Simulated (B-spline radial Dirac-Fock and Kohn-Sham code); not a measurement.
**Photoemission from Og at Al Kα (taken as 1486.9 eV), detector at θ = 54.7°, φ = 180°**

System: neutral oganesson in the configuration [Rn] 5f14 6d10 7s2 7p6 (predicted ground configuration). Method: Dirac-Hartree-Slater photoionisation with a Latter tail; cross sections with all multipoles, angular parameters from the dipole term and its interference with E2. Computed with an atomic code on a B-spline grid. Thresholds are orbital energies of the model. For linearly polarised light dσ/dΩ = σ/(4π) [1 + β P₂(cos θ) + (δ + γ cos²θ) sin θ cos φ], with θ from the polarisation vector and φ the angle between the beam and the projection of the electron momentum on the plane normal to the polarisation. The dipole factor is 1 + βP₂ and the non-dipole term is the rest of the bracket. Open shells are filled statistically over j.

Input of the calculation (task.json; shells as n, l, electrons):

```json
{"items": [{
  "Z": 118,
  "q": 0,
  "cfg": [[1, 0, 2], [2, 0, 2], [2, 1, 6], [3, 0, 2], [3, 1, 6], [3, 2, 10], [4, 0, 2], [4, 1, 6], [4, 2, 10], [4, 3, 14], [5, 0, 2], [5, 1, 6], [5, 2, 10], [5, 3, 14], [6, 0, 2], [6, 1, 6], [6, 2, 10], [7, 0, 2], [7, 1, 6]],
  "A": 295,
  "rrms": 6.1352,
  "do": "xps",
  "hv": [57.5, 59.7, 60, 86.1, 100, 130.0, 144.0, 176.0, 194.0, 216.0, 218.0, 293.0, 400, 482.0, 532.0, 751.0, 1150.0, 1486.9, 2020.0, 2560.0, 2690.0, 2984.4, 5830.0, 6000, 7460.0, 8500.0, 9251.7, 11300.0, 12000, 13500.0]
}]}
```

Run with: `python xray2_run.py task.json out`

```
subshell  threshold (eV)  σ (kb)      β      γ       δ  dipole factor  non-dipole term  dσ/dΩ (kb/sr)
   4f5/2          1334.6    1040   0.56  -0.04  -0.003          1.000           +0.012           84.1
   4f7/2          1286.1    1310   0.43  -0.04  -0.011          1.000           +0.020            106
      5s          1046.9    16.1  -0.37   0.12   0.041          1.000           -0.065           1.20
   5p1/2           927.8    10.1   0.45   0.08   0.052          1.000           -0.064          0.756
   5p3/2           610.0    57.3   0.27   0.28   0.075          1.000           -0.137           3.94
   5d3/2           431.2    64.0   0.18   0.21   0.080          1.000           -0.123           4.46
   5d5/2           387.9     107   0.92   0.33   0.030          1.001           -0.114           7.52
   5f5/2           172.1     137   0.87  -0.03   0.005          1.001           +0.004           11.0
   5f7/2           161.8     177   0.94  -0.05   0.009          1.001           +0.007           14.2
      6s           229.4    4.85  -0.10   0.43   0.027          1.000           -0.140          0.332
   6p1/2           181.9    2.56   0.00   0.59  -0.013          1.000           -0.150          0.174
   6p3/2           104.3    14.8   0.55   0.37   0.028          1.000           -0.125           1.03
   6d3/2           45.33    12.3   0.42   0.25   0.028          1.000           -0.092          0.892
   6d5/2           37.85    19.2   1.12   0.28   0.004          1.001           -0.079           1.41
      7s           30.85   0.946  -0.04   0.49   0.024          1.000           -0.153         0.0638
   7p1/2           17.89   0.402   0.00   0.71  -0.027          1.000           -0.171         0.0265
   7p3/2            7.63    1.61   0.59   0.38   0.022          1.001           -0.121          0.112
```
